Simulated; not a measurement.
Species: B7+ (capped hexagon), charge 1, multiplicity 1, gas phase. Level: B3LYP-D3(BJ)/def2-SVPD // PBE0-D3(BJ)/def2-SVP. B3LYP has the VWN-RPA correlation part, as in Gaussian. The geometry has C6v symmetry (within 0.05 Å) and had no frequency check at the DFT level, so a distortion to lower symmetry isn't ruled out. 1 Ha = 27.2114 eV.

```
state (all at the geometry of the parent)  total energy (Ha)
-----------------------------------------  -----------------
parent, N electrons                               -173.27327
N − 1 electrons                                   -172.71958
N + 1 electrons                                   -173.55640
```

Task: Work out the vertical ionisation energy, the vertical electron affinity, and from them the chemical potential μ = −(IE + EA)/2, the hardness η = IE − EA and the electrophilicity μ²/(2η).

Result: IE = E(N − 1) − E(N) = 0.55369 Ha = 15.07 eV. EA = E(N) − E(N + 1) = 0.28313 Ha = 7.70 eV. Both are measured against an electron at rest far away. Fundamental gap IE − EA = 7.37 eV. μ = −(15.07 + 7.70)/2 = -11.38 eV. η = 7.37 eV. μ²/(2η) = 8.79 eV.
